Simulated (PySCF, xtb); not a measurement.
Sn(H)(F)2(OMe) (CH4F2OSn), SMILES [F][SnH]([O]C)[F]. The values are those of a single conformer.

Harmonic wavenumbers (cm⁻¹) from GFN2-xTB run with xtb at its own minimum, in rising order: 44, 89, 100, 117, 164, 247, 320, 357, 394, 431, 440, 1002, 1121, 1131, 1399, 1450, 1455, 1463, 2949, 2956, 2980.

Task: What does PBE-D3(BJ)/def2-SVP run with PySCF give at its own minimum? (An estimate is asked for; the answer gives what the named calculation found.)

Result: 30, 109, 110, 168, 180, 259, 500, 516, 553, 611, 620, 1057, 1126, 1141, 1410, 1410, 1429, 1913, 2923, 3000, 3035. Paired by order, the mean absolute difference is 81 cm⁻¹ and the zero-point energies are 29.5 and 31.6 kcal/mol.
